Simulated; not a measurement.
Reactions of CH4AlFO2, SMILES `C[O][Al]([OH])[F]`.

Program: an electronic-structure code. Geometries: PBE0-D4/def2-TZVP. ΔE: electronic, gas phase. CCSD(T)/CBS is the MP2 limit (def2-TZVPP, def2-QZVPP) plus CCSD(T) − MP2 in def2-TZVPP, frozen cores. Small cases extrapolate CCSD(T) itself. Functionals use def2-TZVPP. For Br outer-core shells are correlated without core-valence functions, which leaves a few kJ/mol of doubt a bond. Scalar relativity is left out up to krypton. One conformer a species, not always the lowest.

```
                                                                reaction  PBE0-D4 (kcal/mol)
                   `C[O][Al]([OH])[F]` + H₂S → `C[O][Al]([F])[SH]` + H₂O                 2.9
                `C[O][Al]([OH])[F]` + `BO` → `B[O][Al]([OH])[F]` + CH₃OH                 0.4
`C[O][Al]([OH])[F]` + `N#CS[SiH3]` → `C[SiH2]SC#N` + `[OH][Al]([OH])[F]`               -27.3
             `C[O][Al]([OH])[F]` + `CCl` → `C[O][Al]([OH])[CH2]Cl` + H–F                41.7
                 `C[O][Al]([OH])[F]` + HBr → `[OH][Al]([F])[Br]` + CH₃OH                -7.9
        `C[O][Al]([OH])[F]` + `CNC=O` → `CN(C)C=O` + `[OH][Al]([OH])[F]`               -10.0
```

Problem. Give the CCSD(T)/CBS values in the same order. (An estimate is asked.)

Solution. The calculation gave: 4.5, 0.1, -27.7, 43.4, -6.9, -10.6 kcal/mol.

Largest T1 diagnostic: 0.015, for `CNC=O`.

Extrapolated directly: `C[O][Al]([OH])[F]` + H₂S → `C[O][Al]([F])[SH]` + H₂O.

Wall times of runs on species here (2 to 12 atoms): PBE0-D4/def2-TZVPP single point (17 runs), 0.15 to 4.1 s each on 2 to 4 threads, plus one NVIDIA H100 GPU for one of the runs; PBE0-D4/def2-TZVP vibrational analysis (14 runs), 0.8 s to 4 min each on 2 to 4 threads. They ran on various AMD EPYC, Arm Neoverse and Intel Xeon processors (where recorded). Some hosts and some GPUs were shared, so the times are rough. The program was a development build.
